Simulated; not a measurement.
Input (RI-MP2/cc-pVQZ):
A basis named .json is the Basis Set Exchange file of that set.

Input:
```yaml
crystal:
  periodic: [false, false, false]
  atoms:
    - {symbol: O, position_ang: [1.92942184, -0.63497324, -0.20880286]}
    - {symbol: C, position_ang: [0.79482235, -0.15333009, -0.11186943]}
    - {symbol: C, position_ang: [0.21347805, 1.11090086, -0.30520902]}
    - {symbol: C, position_ang: [-1.18137144, 1.01333401, -0.02131707]}
    - {symbol: C, position_ang: [-1.44001310, -0.27129806, 0.33382333]}
    - {symbol: O, position_ang: [-0.28308941, -1.01558947, 0.29544990]}
    - {symbol: H, position_ang: [0.76233405, 1.98492577, -0.61649893]}
    - {symbol: H, position_ang: [-1.91352368, 1.80781110, -0.07428678]}
    - {symbol: H, position_ang: [-2.34096493, -0.78587545, 0.62504253]}
basis:
  gaussian:
    orbitals: cc-pVQZ
    fitting: {mean_field: def2-universal-jkfit, correlation: cc-pVQZ-RIFIT.json}
total_charge: -1
magnetization: {spin_polarized: false}
correlation: {method: mp2, electrons: outside_noble_gas}
```

Output:

```
Functional definition: HF
integrals: 0.67 GiB planned
508 factors; integrals over basis functions are off by at most 3.5e0 eV
0.82 GiB of device memory are held for the factors and their scratch space
mean field: 1.51 GiB planned
mean field evaluation 1: about -8242.6883 eV, gradient 4.0e1 eV
mean field evaluation 2: about -8245.2862 eV, gradient 2.5e1 eV
mean field evaluation 4: about -8246.3964 eV, gradient 1.8e0 eV
mean field evaluation 8: about -8246.4061 eV, gradient 1.1e-6 eV
mean field -8246.40614317 eV, -303.0498361466 hartree, gradient 1.1e-6 eV, S^2 0.000000; 0 other end points of the search recorded, 0 dependent functions left out
6 core orbitals not correlated
957 factors; their error is unknown
reference -8246.40614317 eV, -303.0498361466 hartree; 16, 16 occupied and 398, 398 virtual orbitals, 957 factors
second order -32.43402846 eV of doubles, -0.00000000 eV of singles
Total energy: -8278.84017163 eV, -304.2417647080 hartree
```
